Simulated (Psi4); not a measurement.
A dimer, ClF ··· C6H6 (SMILES FCl and c1ccccc1); the first 2 atoms form monomer A.

```
14

F      0.8205     0.0000     0.0000
Cl    -0.8205     0.0000     0.0000
C     -2.6793    -1.5785     3.3921
C     -2.3979    -0.2933     3.8421
C     -1.0827     0.0836     4.0904
C     -0.0486    -0.8238     3.8892
C     -0.3302    -2.1090     3.4392
C     -1.6453    -2.4861     3.1908
H     -3.7030    -1.8724     3.1986
H     -3.2025     0.4136     3.9990
H     -0.8638     1.0842     4.4407
H      0.9751    -0.5299     4.0826
H      0.4745    -2.8159     3.2823
H     -1.8642    -3.4867     2.8405
```

What interaction energy does SAPT0/jun-cc-pVDZ, frozen core (Psi4) give, and which attractive term is the largest?

Total -1.05 kcal/mol: electrostatics -0.53, exchange 0.83, induction -0.13, dispersion -1.22. The most attractive term is dispersion.
